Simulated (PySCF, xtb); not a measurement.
Al(F)(OH)2(HOMe) (CH₆AlFO₃), SMILES CO.[OH][Al]([OH])[F] (of its parts, which are bonded in the computed structure), neutral, multiplicity 1.

GFN2-xTB (xtb) at its own geometry gives an orbital gap of 8.37 eV and a dipole moment of 4.36 D.

Geometry: PBE0-D3(BJ)/def2-SVP. Other conformers were not sampled.

**Question.** What does PySCF with B3LYP/def2-TZVP give? (An estimate is asked for; the answer gives what the named calculation found.)

**Answer.** gap 7.84 eV (levels -8.03 and -0.19 eV), dipole 3.13 D.
